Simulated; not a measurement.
CNO, charge -1, singlet, geometry from GFN2-xTB (a state made from the parent by changing its charge) (a gas-phase anion, which may not be bound at this level), with bond 1-2 at 1.5 times its length; HF/def2-SVP.

Here is a job for the program.
Input:
```yaml
crystal:
  periodic: [false, false, false]
  atoms:
    - {symbol: N, position_ang: [0.00000000, 0.00000000, -1.82507011]}
    - {symbol: C, position_ang: [-0.00000000, -0.00000000, -0.07274307]}
    - {symbol: O, position_ang: [0.00000000, 0.00000000, 1.14039827]}
basis:
  gaussian:
    orbitals: def2-SVP
hamiltonian:
  xc: hf
total_charge: -1
```

Output, abridged:

```
Functional definition: HF
414 factors; integrals over basis functions are off by at most 1.4e-3 eV
mean field evaluation 1: about -4533.6891 eV, gradient 4.6e1 eV
mean field evaluation 2: about -4533.6951 eV, gradient 4.6e1 eV
mean field evaluation 4: about -4539.5311 eV, gradient 6.2e0 eV
mean field evaluation 8: about -4539.7657 eV, gradient 2.7e-1 eV
mean field -4539.76556385 eV, -166.8333073077 hartree, gradient 1.6e-5 eV, S^2 0.000000; 0 other end points of the search recorded, 0 dependent functions left out
reference -4539.76556385 eV, -166.8333073077 hartree; 11, 11 occupied and 31, 31 virtual orbitals, 414 factors
Total energy: -4539.76556385 eV, -166.8333073077 hartree
```
